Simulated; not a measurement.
Start from `C[N](C)[Hf]([NH2])([OH])[Cl]` and change one atom or group to get `C[N](C)[Hf]([OH])([Cl])[N](C)C`.

PBE0-D4/def2-TZVP geometries, multiplicity 1. Each molecule was computed in one conformer, which needn't be the lowest.

Elements past krypton have def2 core potentials.

```json
{"property": "HOMO energy (ωB97M-V/def2-TZVPP) / eV", "`C[N](C)[Hf]([NH2])([OH])[Cl]`": "-8.70"}
{"property": "HOMO energy (PBE/def2-TZVPP) / eV", "`C[N](C)[Hf]([NH2])([OH])[Cl]`": "-5.19"}
{"property": "HOMO–LUMO gap (B3LYP/def2-TZVPP) / eV", "`C[N](C)[Hf]([NH2])([OH])[Cl]`": "5.91"}
{"property": "size of the dipole moment (PBE/def2-TZVPP) / D", "`C[N](C)[Hf]([NH2])([OH])[Cl]`": "3.15"}
{"property": "HOMO–LUMO gap (PBE0/def2-TZVPP) / eV", "`C[N](C)[Hf]([NH2])([OH])[Cl]`": "6.41"}
{"property": "LUMO energy (B3LYP/def2-TZVPP) / eV", "`C[N](C)[Hf]([NH2])([OH])[Cl]`": "-0.33"}
```

Problem. Give the same properties after the change, and the shifts. (Best estimate.)

Solution. The program gave:
```json
{"property": "HOMO energy (ωB97M-V/def2-TZVPP) / eV", "`C[N](C)[Hf]([OH])([Cl])[N](C)C`": "-8.67", "shift": "0.03"}
{"property": "HOMO energy (PBE/def2-TZVPP) / eV", "`C[N](C)[Hf]([OH])([Cl])[N](C)C`": "-5.15", "shift": "0.04"}
{"property": "HOMO–LUMO gap (B3LYP/def2-TZVPP) / eV", "`C[N](C)[Hf]([OH])([Cl])[N](C)C`": "6.01", "shift": "0.10"}
{"property": "size of the dipole moment (PBE/def2-TZVPP) / D", "`C[N](C)[Hf]([OH])([Cl])[N](C)C`": "3.21", "shift": "0.06"}
{"property": "HOMO–LUMO gap (PBE0/def2-TZVPP) / eV", "`C[N](C)[Hf]([OH])([Cl])[N](C)C`": "6.49", "shift": "0.08"}
{"property": "LUMO energy (B3LYP/def2-TZVPP) / eV", "`C[N](C)[Hf]([OH])([Cl])[N](C)C`": "-0.19", "shift": "0.14"}
```

With PBE0 the HOMO rises by 0.05 eV and the LUMO rises by 0.13 eV, so the gap widens by about 0.08 eV. PBE moves the HOMO by 0.04 eV and ωB97M-V by 0.03 eV. Dipoles are sizes alone; their direction can turn.

B3LYP here is the variant with VWN-RPA as its local correlation; programs differ in this.

Positive LUMOs are unbound, so they and the gaps depend on the basis.

Wall times of runs on species here (16 to 22 atoms): PBE0-D4/def2-TZVPP single point (2 runs), 2.7 to 3.6 s each on one NVIDIA H100 GPU, with 2 to 4 threads; B97M-V/def2-TZVPP single point (2 runs), 4.2 to 4.7 s each on one NVIDIA H100 GPU, with 2 to 4 threads; wB97M-V/def2-TZVPP single point (2 runs), 6 s each on one NVIDIA H100 GPU, with 2 to 4 threads; PBE0-D4/def2-TZVP relaxation (2 runs), 53 to 81 s each on one NVIDIA H100 GPU, with 2 to 4 threads; PBE0-D4/def2-TZVP vibrational analysis, 3.7 min on one NVIDIA H100 GPU, with 2 threads. The processor was AMD EPYC 7R13. The hosts and some GPUs were shared, and the program was a development build.
